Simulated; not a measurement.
Molecular dynamics of BF₃H₃N

The input (input.yaml):

```yaml
crystal:
  periodic: [false, false, false]
  atoms:
    - { symbol: B, position_ang: [-0.012148, 0.100184, 0.249504] }
    - { symbol: "N", position_ang: [-0.027048, 0.151106, 1.770767] }
    - { symbol: H, position_ang: [-0.806482, -0.299183, 2.216621] }
    - { symbol: H, position_ang: [0.834898, -0.094901, 2.224297] }
    - { symbol: F, position_ang: [1.162711, -0.093335, -0.325587] }
    - { symbol: F, position_ang: [-1.098541, -0.371429, -0.338414] }
    - { symbol: F, position_ang: [-0.221017, 1.805492, 0.325822] }
    - { symbol: H, position_ang: [-0.17787, 1.400464, 1.350691] }
basis:
  gaussian: { orbitals: def2-SVP }
hamiltonian:
  xc: hf
md:
  timestep: 0.5
  n_steps: 200
  ensemble: nve
  temperature: 100.0
  initial_velocities: maxwell_boltzmann
  seed: 2541
```

Launched with:

```bash
$ dft run input.yaml --threads 2 --pin off --max-ram 3072MiB --backend cpu --events-out ev --progress --plain --runs-dir out
```

It starts at the highest image of a converged band. Of that band: Neighbouring images differ by up to 1.2 eV, so the band resolves the path poorly. A vibrational analysis at the climbing image gives one clearly imaginary mode, 1516i cm⁻¹: a first-order saddle point.

Output, in part (one step line in 4, the closing report, with atoms numbered from 0):

```
md step     0: t =     0.00 fs  T =   100.0 K  F+E_penalty+E_count = -10314.28732762 eV  E_kin = 0.077556 eV  conserved = -10314.20977162 eV  (34 SCF iters)
md step     4: t =     2.00 fs  T =    74.8 K  F+E_penalty+E_count = -10314.26729906 eV  E_kin = 0.058037 eV  conserved = -10314.20926229 eV  (37 SCF iters)
md step     8: t =     4.00 fs  T =    80.3 K  F+E_penalty+E_count = -10314.27194959 eV  E_kin = 0.062312 eV  conserved = -10314.20963737 eV  (37 SCF iters)
md step    12: t =     6.00 fs  T =    59.1 K  F+E_penalty+E_count = -10314.25508625 eV  E_kin = 0.045808 eV  conserved = -10314.20927840 eV  (37 SCF iters)
md step    16: t =     8.00 fs  T =    74.5 K  F+E_penalty+E_count = -10314.26732827 eV  E_kin = 0.057791 eV  conserved = -10314.20953729 eV  (37 SCF iters)
md step    20: t =    10.00 fs  T =   101.2 K  F+E_penalty+E_count = -10314.28767608 eV  E_kin = 0.078505 eV  conserved = -10314.20917077 eV  (37 SCF iters)
md step    24: t =    12.00 fs  T =   219.8 K  F+E_penalty+E_count = -10314.37936560 eV  E_kin = 0.170443 eV  conserved = -10314.20892291 eV  (37 SCF iters)
md step    28: t =    14.00 fs  T =   488.6 K  F+E_penalty+E_count = -10314.58925927 eV  E_kin = 0.378923 eV  conserved = -10314.21033667 eV  (36 SCF iters)
md step    32: t =    16.00 fs  T =   692.6 K  F+E_penalty+E_count = -10314.74588607 eV  E_kin = 0.537163 eV  conserved = -10314.20872304 eV  (37 SCF iters)
md step    36: t =    18.00 fs  T =  1153.3 K  F+E_penalty+E_count = -10315.10657577 eV  E_kin = 0.894475 eV  conserved = -10314.21210047 eV  (35 SCF iters)
md step    40: t =    20.00 fs  T =  1376.1 K  F+E_penalty+E_count = -10315.27659729 eV  E_kin = 1.067279 eV  conserved = -10314.20931839 eV  (36 SCF iters)
md step    44: t =    22.00 fs  T =  1812.0 K  F+E_penalty+E_count = -10315.61534098 eV  E_kin = 1.405299 eV  conserved = -10314.21004183 eV  (36 SCF iters)
md step    48: t =    24.00 fs  T =  2271.2 K  F+E_penalty+E_count = -10315.97575877 eV  E_kin = 1.761428 eV  conserved = -10314.21433090 eV  (36 SCF iters)
md step    52: t =    26.00 fs  T =  2021.2 K  F+E_penalty+E_count = -10315.77803765 eV  E_kin = 1.567528 eV  conserved = -10314.21051005 eV  (36 SCF iters)
md step    56: t =    28.00 fs  T =  1599.3 K  F+E_penalty+E_count = -10315.45252215 eV  E_kin = 1.240373 eV  conserved = -10314.21214942 eV  (36 SCF iters)
md step    60: t =    30.00 fs  T =  1130.8 K  F+E_penalty+E_count = -10315.08376811 eV  E_kin = 0.877015 eV  conserved = -10314.20675320 eV  (36 SCF iters)
md step    64: t =    32.00 fs  T =  1759.7 K  F+E_penalty+E_count = -10315.57741626 eV  E_kin = 1.364784 eV  conserved = -10314.21263188 eV  (36 SCF iters)
md step    68: t =    34.00 fs  T =  2107.6 K  F+E_penalty+E_count = -10315.84651467 eV  E_kin = 1.634567 eV  conserved = -10314.21194756 eV  (36 SCF iters)
md step    72: t =    36.00 fs  T =  2013.3 K  F+E_penalty+E_count = -10315.77558875 eV  E_kin = 1.561430 eV  conserved = -10314.21415868 eV  (36 SCF iters)
md step    76: t =    38.00 fs  T =  1357.6 K  F+E_penalty+E_count = -10315.26187578 eV  E_kin = 1.052931 eV  conserved = -10314.20894440 eV  (36 SCF iters)
md step    80: t =    40.00 fs  T =  1098.3 K  F+E_penalty+E_count = -10315.06017606 eV  E_kin = 0.851798 eV  conserved = -10314.20837820 eV  (37 SCF iters)
md step    84: t =    42.00 fs  T =  1426.8 K  F+E_penalty+E_count = -10315.31864625 eV  E_kin = 1.106607 eV  conserved = -10314.21203876 eV  (36 SCF iters)
md step    88: t =    44.00 fs  T =  1791.2 K  F+E_penalty+E_count = -10315.59981962 eV  E_kin = 1.389155 eV  conserved = -10314.21066501 eV  (36 SCF iters)
md step    92: t =    46.00 fs  T =  2074.4 K  F+E_penalty+E_count = -10315.82228549 eV  E_kin = 1.608841 eV  conserved = -10314.21344442 eV  (36 SCF iters)
md step    96: t =    48.00 fs  T =  1623.9 K  F+E_penalty+E_count = -10315.46928091 eV  E_kin = 1.259410 eV  conserved = -10314.20987122 eV  (36 SCF iters)
md step   100: t =    50.00 fs  T =  1254.0 K  F+E_penalty+E_count = -10315.18428617 eV  E_kin = 0.972530 eV  conserved = -10314.21175579 eV  (36 SCF iters)
md step   104: t =    52.00 fs  T =   785.3 K  F+E_penalty+E_count = -10314.81638150 eV  E_kin = 0.609079 eV  conserved = -10314.20730227 eV  (37 SCF iters)
md step   108: t =    54.00 fs  T =  1026.4 K  F+E_penalty+E_count = -10315.00821034 eV  E_kin = 0.796030 eV  conserved = -10314.21218083 eV  (36 SCF iters)
md step   112: t =    56.00 fs  T =  1229.4 K  F+E_penalty+E_count = -10315.16378076 eV  E_kin = 0.953492 eV  conserved = -10314.21028849 eV  (36 SCF iters)
md step   116: t =    58.00 fs  T =  1457.6 K  F+E_penalty+E_count = -10315.34121463 eV  E_kin = 1.130432 eV  conserved = -10314.21078217 eV  (36 SCF iters)
md step   120: t =    60.00 fs  T =  1518.0 K  F+E_penalty+E_count = -10315.39043331 eV  E_kin = 1.177290 eV  conserved = -10314.21314369 eV  (36 SCF iters)
md step   124: t =    62.00 fs  T =  1213.0 K  F+E_penalty+E_count = -10315.15083937 eV  E_kin = 0.940724 eV  conserved = -10314.21011569 eV  (36 SCF iters)
md step   128: t =    64.00 fs  T =  1027.4 K  F+E_penalty+E_count = -10315.00823709 eV  E_kin = 0.796838 eV  conserved = -10314.21139935 eV  (36 SCF iters)
md step   132: t =    66.00 fs  T =   735.7 K  F+E_penalty+E_count = -10314.77869594 eV  E_kin = 0.570558 eV  conserved = -10314.20813829 eV  (36 SCF iters)
md step   136: t =    68.00 fs  T =  1033.1 K  F+E_penalty+E_count = -10315.01300303 eV  E_kin = 0.801250 eV  conserved = -10314.21175263 eV  (36 SCF iters)
md step   140: t =    70.00 fs  T =  1259.2 K  F+E_penalty+E_count = -10315.18676435 eV  E_kin = 0.976573 eV  conserved = -10314.21019185 eV  (36 SCF iters)
md step   144: t =    72.00 fs  T =  1387.9 K  F+E_penalty+E_count = -10315.29091205 eV  E_kin = 1.076390 eV  conserved = -10314.21452156 eV  (36 SCF iters)
md step   148: t =    74.00 fs  T =   758.6 K  F+E_penalty+E_count = -10314.79844347 eV  E_kin = 0.588329 eV  conserved = -10314.21011428 eV  (36 SCF iters)
md step   152: t =    76.00 fs  T =   447.3 K  F+E_penalty+E_count = -10314.55490135 eV  E_kin = 0.346931 eV  conserved = -10314.20796986 eV  (37 SCF iters)
md step   156: t =    78.00 fs  T =   939.6 K  F+E_penalty+E_count = -10314.94152438 eV  E_kin = 0.728703 eV  conserved = -10314.21282162 eV  (36 SCF iters)
md step   160: t =    80.00 fs  T =  1286.3 K  F+E_penalty+E_count = -10315.20918510 eV  E_kin = 0.997640 eV  conserved = -10314.21154484 eV  (36 SCF iters)
md step   164: t =    82.00 fs  T =  1386.7 K  F+E_penalty+E_count = -10315.28859590 eV  E_kin = 1.075506 eV  conserved = -10314.21309019 eV  (36 SCF iters)
md step   168: t =    84.00 fs  T =   916.0 K  F+E_penalty+E_count = -10314.91960837 eV  E_kin = 0.710422 eV  conserved = -10314.20918647 eV  (36 SCF iters)
md step   172: t =    86.00 fs  T =   700.9 K  F+E_penalty+E_count = -10314.75467493 eV  E_kin = 0.543575 eV  conserved = -10314.21109993 eV  (37 SCF iters)
md step   176: t =    88.00 fs  T =   560.4 K  F+E_penalty+E_count = -10314.64360554 eV  E_kin = 0.434639 eV  conserved = -10314.20896669 eV  (37 SCF iters)
md step   180: t =    90.00 fs  T =   868.0 K  F+E_penalty+E_count = -10314.88395196 eV  E_kin = 0.673180 eV  conserved = -10314.21077219 eV  (36 SCF iters)
md step   184: t =    92.00 fs  T =  1228.2 K  F+E_penalty+E_count = -10315.16417780 eV  E_kin = 0.952577 eV  conserved = -10314.21160068 eV  (59 SCF iters)
md step   188: t =    94.00 fs  T =  1360.2 K  F+E_penalty+E_count = -10315.26577099 eV  E_kin = 1.054901 eV  conserved = -10314.21087009 eV  (36 SCF iters)
md step   192: t =    96.00 fs  T =  1334.2 K  F+E_penalty+E_count = -10315.24780317 eV  E_kin = 1.034733 eV  conserved = -10314.21307029 eV  (36 SCF iters)
md step   196: t =    98.00 fs  T =   866.1 K  F+E_penalty+E_count = -10314.88102670 eV  E_kin = 0.671699 eV  conserved = -10314.20932786 eV  (36 SCF iters)
md step   200: t =   100.00 fs  T =   829.8 K  F+E_penalty+E_count = -10314.85461577 eV  E_kin = 0.643533 eV  conserved = -10314.21108255 eV  (59 SCF iters)
Total energy: -10314.85461577 eV, -379.0639154700 hartree
Atom 0 at    -0.100444     0.690833    -0.078348 Å, force     1.721886   -10.773785    -0.278997 eV/Å
Atom 1 at     0.039991    -0.463333     2.383756 Å, force     0.258540     2.297955     2.518108 eV/Å
Atom 2 at    -0.765802    -1.033381     2.462265 Å, force    -0.450296    -0.800762    -0.312758 eV/Å
Atom 3 at     0.852849    -0.993234     2.207609 Å, force     0.524011    -0.945699    -0.624666 eV/Å
Atom 4 at     1.107159     0.033148    -0.162741 Å, force    -1.327121     1.868999     0.492854 eV/Å
Atom 5 at    -1.086696    -0.251409    -0.165979 Å, force     0.558345     2.362667     0.421107 eV/Å
Atom 6 at    -0.199859     1.843868    -0.393763 Å, force    -0.907270     6.183414    -0.660324 eV/Å
Atom 7 at     0.203824    -0.132387     3.362911 Å, force    -0.378095    -0.192790    -1.555324 eV/Å
Dipole moment:    -0.017741    -0.020106     0.563142 e Å
```

All steps were run. The conserved energy stayed within 0.67 meV per atom of its start (net change -0.16 meV per atom), so the integration is sound. The kinetic energy rose, since the run started high on the potential surface and went downhill. It ends in pieces (BF3 + H3N), so much of that is their flight and rotation, not heat. A run of 0.1 ps of so small a system gives no equilibrium averages. The orbitals stay closed-shell, which can raise the energy where a bond breaks towards radicals; this wasn't checked here.

Between its relaxed ends the band would form B1–F7, N2–H8 and break F7–H8. These pairs go: B1–F7 1.72 → 1.20 Å, N2–H8 1.33 → 1.05 Å, F7–H8 1.10 → 4.26 Å. In the last frame they stand as after the step (other bonds may differ from the relaxed reactants and products). Also parted: B1–N2 1.52 → 2.72 Å. It ends as BF3 + H3N. Pairs count as bonded within 1.25 times the sum of covalent radii (0.12 Å more for H–H).

Last frame:

```xyz
8
Properties=species:S:1:pos:R:3
B -0.100 0.691 -0.078
N 0.040 -0.463 2.384
H -0.766 -1.033 2.462
H 0.853 -0.993 2.208
F 1.107 0.033 -0.163
F -1.087 -0.251 -0.166
F -0.200 1.844 -0.394
H 0.204 -0.132 3.363
```

The run took 2.4 min on 2 threads of Arm Neoverse V1, on a shared host, peak memory 0.14 GiB.
